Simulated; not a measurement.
# A basis-limit estimate, worked out

An elementary step of CH₈O₂Si, singlet (SiH₄O ([OH][SiH3]) + CH₄O ([CH3][OH]) → CH₆OSi ([CH3][O][SiH3]) + H₂O; Si–O, H–O broken or loosened, Si–O, O–H formed or tightened). “Start” and “end” are the PBE0-D4/def2-TZVP structures reached by relaxing down either side of its saddle point, with the molecules still in contact.

Program: an electronic-structure code. Basis: def2-TZVPP and def2-QZVPP. Cores are frozen in the correlated methods.

Energies in eV:

| quantity | end | start |
| --- | --- | --- |
| Hartree–Fock, triple zeta (X = 3) | -13097.09643 | -13097.08091 |
| Hartree–Fock, quadruple zeta (X = 4) | -13097.62163 | -13097.59710 |
| MP2 correlation, X = 3 | -22.02545 | -21.97068 |
| MP2 correlation, X = 4 | -23.70236 | -23.64201 |
| CCSD(T) correlation, X = 3 | -23.92056 | -23.87863 |

Q: Work out the step energy at the basis limit: extrapolate Hartree–Fock as E(X) = E∞ + A exp(−7.88 √X) and the MP2 correlation as E(X) = E∞ + B X^−2.97 (the exponents that Neese and Valeev fitted for def2-TZVPP and QZVPP), then add CCSD(T) − MP2 in triple zeta.

A: Each step is linear, so take the differences first (end − start): Hartree–Fock -0.01552 (X = 3) and -0.02453 (X = 4); MP2 correlation -0.05477 and -0.06035; CCSD(T) correlation -0.04193.
Two points give E∞ = E(4) + w [E(4) − E(3)], with w = 1/(exp(7.88 (2 − √3)) − 1) = 0.1377 for Hartree–Fock and w = 1/((4/3)^2.97 − 1) = 0.7407 for the correlation.
Hartree–Fock: -0.02453 + 0.1377 × (-0.00901) = -0.0258 eV.
MP2 correlation: -0.06035 + 0.7407 × (-0.00558) = -0.0645 eV.
CCSD(T) − MP2: -0.04193 − (-0.05477) = 0.0128 eV.
Sum: -0.0258 + (-0.0645) + 0.0128 = -0.0775 eV, or -1.79 kcal/mol. Plain CCSD(T) in triple zeta gives -0.0575 eV, so the larger basis shifts the result by -0.0200 eV.

No T1 diagnostic of these runs exceeds 0.012.

Labels in which every atom is bracketed show which atoms are joined, not bond orders.

For scale, one of the runs: CCSD(T)/def2-TZVPP, 247 basis functions, launched by `dft run in.yaml --threads 4 --pin off --events-out ev --progress --plain --max-ram 9574MiB`. Hardware: 4 CPU threads of an Arm Neoverse V2, shared host. Wall time 90 s; peak host memory 5.2 GiB.
